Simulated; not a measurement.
The californium ion Cf14+, configuration [Hg] 5f3 6p1. Method: scalar-relativistic Kohn-Sham, SCAN, spin-polarised, spherical densities, finite nucleus; open shells are filled with parallel spins first (spin-orbit coupling, left out, can overturn this in heavy ions); meta-GGA in the generalised Kohn-Sham scheme; Fermi nuclear charge, rms radius 5.84 fm (estimated from 0.836 A^(1/3) + 0.57 fm); computed with a radial shooting solver on a logarithmic mesh with Libxc functionals.

Unscreened Slater integrals over Kohn-Sham orbitals (eV). They are taken over the spin-up orbitals.

integral,value
"F0(6p,6p)",19.092
"F2(6p,6p)",10.571
"F0(6p,5f)",21.643
"F2(6p,5f)",9.6385
"G2(6p,5f)",4.8346
"G4(6p,5f)",3.9527
"F0(6p,6s)",20.124
"G1(6p,6s)",12.951
"F0(6p,5d)",22.574
"F2(6p,5d)",8.6098
"G1(6p,5d)",2.5022
"G3(6p,5d)",2.5198
"F0(5f,5f)",27.365
"F2(5f,5f)",14.245
"F4(5f,5f)",9.5867
"F6(5f,5f)",7.1543
"F0(5f,6s)",23.540
"G3(5f,6s)",6.3618
"F0(5f,5d)",29.703
"F2(5f,5d)",15.183
"F4(5f,5d)",10.165
"G1(5f,5d)",18.716
"G3(5f,5d)",11.803
"G5(5f,5d)",8.5248
"F0(6s,6s)",21.476
"F0(6s,5d)",24.768
"G2(6s,5d)",4.3294
"F0(5d,5d)",32.911
"F2(5d,5d)",17.513
"F4(5d,5d)",12.024

Derived for the open shells (J is the average intra-shell exchange parameter used in DFT+U). 5f: F4/F2 = 0.673, F6/F2 = 0.502, J = (286 F2 + 195 F4 + 250 F6)/6435 = 1.202 eV. 6p: J = F2/5 = 2.114 eV.

The calculation behind this took 0.29 s of wall time on one thread (processor not recorded).
